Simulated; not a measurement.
Series CXY, Y = silyl, computed as singlets and as triplets. Gas-phase values, no solvent. One relaxed conformer stands for each flexible species; it need not be the lowest. Strings in code marks are SMILES.

Quantity: adiabatic spin-state energy, in eV. The DFT solution of `[C-]#[N+][C][SiH3]` and `N#C[C][SiH3]` is unstable or spin-contaminated; the geometry comes from it.

Level 1: LC-ωPBE/cc-pVTZ // PBE0-D3(BJ)/def2-TZVP
Level 2: LDA/cc-pVTZ // PBE0-D3(BJ)/def2-TZVP
Level 3: PBE/cc-pVTZ // PBE0-D3(BJ)/def2-TZVP
Level 4: r2SCAN/cc-pVTZ // PBE0-D3(BJ)/def2-TZVP

| species | level 1 | level 2 | level 3 | level 4 |
|---|---|---|---|---|
| `[C-]#[N+][C][SiH3]`: multiplicity 3 minus multiplicity 1 | -0.84 | -0.54 | -0.61 | -0.83 |
| `[SiH3][C]S`: multiplicity 3 minus multiplicity 1 | 0.185 | 0.59 | 0.46 | 0.234 |
| `N#C[C][SiH3]`: multiplicity 3 minus multiplicity 1 | -1.24 | -0.83 | -0.92 | -1.18 |
